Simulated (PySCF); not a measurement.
The aim was a calculation of Na (SMILES [Na+]), charge +1, singlet with BLYP/aug-cc-pVDZ in PySCF.

PySCF was given this input:
```python
from pyscf import gto, scf, dft

mol = gto.Mole()
mol.atom = '''
    Na    0.000000    0.000000    0.000000
'''
mol.basis = 'aug-cc-pvdz'
mol.charge = 1
mol.spin = 0
mol.verbose = 4
mol.build()

mf = dft.RKS(mol)
mf.functional = 'blyp'
mf.kernel()
mf.analyze()
```

Output, abridged:

```
PySCF version 2.14.0

[INPUT] verbose = 4
[INPUT] num. atoms = 1
[INPUT] num. electrons = 10
[INPUT] charge = 1
[INPUT] spin (= nelec alpha-beta = 2S) = 0
[INPUT] symmetry False subgroup None
[INPUT] Mole.unit = angstrom
[INPUT] Symbol           X                Y                Z      unit          X                Y                Z       unit  Magmom
[INPUT]  1 Na     0.000000000000   0.000000000000   0.000000000000 AA    0.000000000000   0.000000000000   0.000000000000 Bohr   0.0

nuclear repulsion = 0
number of shells = 8
number of NR pGTOs = 50
number of NR cGTOs = 27
basis = aug-cc-pvdz
ecp = {}

******** <class 'pyscf.dft.rks.RKS'> ********
method = RKS
initial guess = minao
damping factor = 0
level_shift factor = 0
DIIS = <class 'pyscf.scf.diis.CDIIS'>
diis_start_cycle = 1
diis_space = 8
diis_damp = 0
SCF conv_tol = 1e-09
SCF conv_tol_grad = None
SCF max_cycles = 50
direct_scf = True
direct_scf_tol = 1e-13
XC library pyscf.dft.libxc version 7.1.2
    S. Lehtola, C. Steigemann, M. J. T. Oliveira, and M. A. L. Marques,  SoftwareX 7, 1–5 (2018)
XC functionals = LDA,VWN
    P. A. M. Dirac,  Math. Proc. Cambridge Philos. Soc. 26, 376 (1930)
    F. Bloch,  Z. Phys. 57, 545 (1929)
    S. H. Vosko, L. Wilk, and M. Nusair,  Can. J. Phys. 58, 1200 (1980)
radial grids:
    Treutler-Ahlrichs [JCP 102, 346 (1995); DOI:10.1063/1.469408] (M4) radial grids

becke partition: Becke, JCP 88, 2547 (1988); DOI:10.1063/1.454033
pruning grids: <function nwchem_prune>
grids dens level: 3
symmetrized grids: False
atomic radii adjust function: <function treutler_atomic_radii_adjust>
small_rho_cutoff = 0
<class 'pyscf.dft.rks.RKS'> does not have attributes  functional
Set gradient conv threshold to 3.16228e-05
Initial guess from minao.
tot grids = 18104
init E= -161.417109672949
  HOMO = -1.03074897554169  LUMO = -0.102927354065287  gap/eV = 25.24731
cycle= 1 E= -161.232271853594  delta_E= 0.185  |g|= 0.0524  |ddm|= 0.595
  HOMO = -1.34630496388738  LUMO = -0.252974642117742  gap/eV = 29.75103
cycle= 2 E= -161.23316814079  delta_E= -0.000896  |g|= 0.00703  |ddm|= 0.0911
  HOMO = -1.33258039599661  LUMO = -0.24802007194029  gap/eV = 29.51239
cycle= 3 E= -161.233184134792  delta_E= -1.6e-05  |g|= 3.73e-05  |ddm|= 0.011
  HOMO = -1.33251058820417  LUMO = -0.248026810251187  gap/eV = 29.51031
cycle= 4 E= -161.233184135247  delta_E= -4.55e-10  |g|= 3.34e-08  |ddm|= 5.83e-05
  HOMO = -1.33251052260249  LUMO = -0.248026836860801  gap/eV = 29.51030
Extra cycle  E= -161.233184135247  delta_E= 1.71e-13  |g|= 4.35e-09  |ddm|= 5.81e-08
converged SCF energy = -161.233184135247
**** SCF Summaries ****
Total Energy =                        -161.233184135246518
Nuclear Repulsion Energy =               0.000000000000000
One-electron Energy =                 -224.679705594306085
Two-electron Energy =                   63.446521459059568
Two-electron Coulomb Energy =           76.877194874105072
DFT Exchange-Correlation Energy =      -13.430673415045501
HOMO-LUMO gap [eV] =                    29.510304205109563
**** MO energy ****
MO #1   energy= -37.9946942797371  occ= 2
MO #2   energy= -2.33552363397943  occ= 2
MO #3   energy= -1.3325105226025   occ= 2
MO #4   energy= -1.33251052260249  occ= 2
MO #5   energy= -1.33251052260249  occ= 2
MO #6   energy= -0.248026836860801 occ= 0
MO #7   energy= -0.140575045883097 occ= 0
MO #8   energy= -0.140575045883096 occ= 0
MO #9   energy= -0.140575045883096 occ= 0
MO #10  energy= -0.0802286891885957 occ= 0
MO #11  energy= -0.0587288084533523 occ= 0
MO #12  energy= -0.0587288084533521 occ= 0
MO #13  energy= -0.0587288084533519 occ= 0
 ** Mulliken pop on meta-lowdin orthogonal AOs  **
 ** Mulliken pop  **
pop of  0 Na 1s           2.00000
pop of  0 Na 2s           1.99934
pop of  0 Na 3s           0.00060
pop of  0 Na 4s           0.00005
pop of  0 Na 5s           0.00001
pop of  0 Na 2px          1.99982
pop of  0 Na 2py          1.99982
pop of  0 Na 2pz          1.99982
pop of  0 Na 3px          0.00008
pop of  0 Na 3py          0.00008
pop of  0 Na 3pz          0.00008
pop of  0 Na 4px          0.00006
pop of  0 Na 4py          0.00006
pop of  0 Na 4pz          0.00006
pop of  0 Na 5px          0.00004
pop of  0 Na 5py          0.00004
pop of  0 Na 5pz          0.00004
pop of  0 Na 3dxy         0.00000
pop of  0 Na 3dyz         0.00000
pop of  0 Na 3dz^2        0.00000
pop of  0 Na 3dxz         0.00000
pop of  0 Na 3dx2-y2      0.00000
pop of  0 Na 4dxy         0.00000
pop of  0 Na 4dyz         0.00000
pop of  0 Na 4dz^2        0.00000
pop of  0 Na 4dxz         0.00000
pop of  0 Na 4dx2-y2      0.00000
 ** Mulliken atomic charges  **
charge of    0Na =      1.00000

WARN: System has nonzero charge 1; the dipole moment is origin-dependent.
Location of origin: [0. 0. 0.]

Dipole moment(X, Y, Z, Debye):  0.00000, -0.00000,  0.00000
```

What went wrong, and how is it mended?

The functional was set on a name that is no attribute, so the default LDA ran. The run ends without an error, but with the wrong result: -161.23318 Eh against -162.08117 Eh for the correct input (532.1 kcal/mol). Signs: functional in use LDA,VWN in place of blyp. Mend: mf.xc.
```diff
 mf = dft.RKS(mol)
-mf.functional = 'blyp'
+mf.xc = 'blyp'
 mf.kernel()
```
